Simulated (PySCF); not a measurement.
Correlation energy of Ga (gallium, neutral)

[Ar] 3d10 4s1 4p2, high-spin 4P determinant (an excited configuration). Computed with PySCF 2.14 in def2-QZVPPD (12s7p5d4f1g, 95 functions), with no relativity, point nucleus. Frozen: [Ar] 3d10; 3 electrons correlated.

```json
{"level": "CCSD", "correlation energy (mhartree)": "-12.57"}
{"level": "(T)", "correlation energy (mhartree)": "-0.11"}
{"level": "CCSD(T)", "correlation energy (mhartree)": "-12.68"}
```

Diagnostics: T1 = 0.0038, D1 = 0.0074, largest double amplitude 0.046.

Problem. Is a single reference adequate?

Solution. Yes, within this model without spin-orbit coupling: T1 lies below 0.03 and no double amplitude reaches 0.07.
